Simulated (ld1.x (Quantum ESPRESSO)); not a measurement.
## technetium (Tc): TM pseudisation with PBE, fully relativistic reference atom.

technetium (Tc), norm-conserving Troullier–Martins (Kleinman–Bylander form), made with ld1.x (Quantum ESPRESSO) 7.5 (PBE, fully relativistic). Core [Kr], reference 4d5.5 5s1.5 5p0. Waves: 5s (bound): rc 3.05 bohr; 5p (bound, empty): rc 3.55 bohr; 4d (bound): rc 1.50 bohr. Local part: all-electron potential smoothed inside 2.20 bohr (lloc = -1). Core correction: none.

Open shells are filled in proportion to 2j + 1 (rel_dist='average').

All-electron outer shells of the reference configuration (PBE, scalar-relativistic, ld1.x):

```tsv
shell	level (eV)	outermost node (bohr)	outermost maximum (bohr)
4s	-71.79	0.50	0.95
4p	-43.83	0.51	1.03
4d	-5.52	0.50	1.29
5s	-4.59	1.28	2.79
5p	-1.18	1.46	3.86
```

What the tests gave:

```json
{
 "Cutoffs needed": "50 Ry and 60 Ry (the cutoffs (Ry, on a coarse ladder) from which the occupation-weighted sum of valence levels, in a spherical-Bessel basis at the reference potential, stays within 10 and 1 mRy of its value at 400 Ry)",
 "Ghost test": "ghost state, extra bound levels that the all-electron valence spectrum of the same l lacks: s at -13.9 eV; a true bound ghost makes a file unfit for plane-wave use (spherical-Bessel basis up to 400 Ry, 20 bohr box)",
 "Configuration tests": "2 of 7 tests not solved or not reliable; not counted: 4d4 5s2 5p0 (solver errors, printed error -197 eV); 4d4 5s2 5p1 (solver errors, printed error -28.1 eV)"
}
```

Generation and tests took about 1.8 s on one core of a shared server CPU.
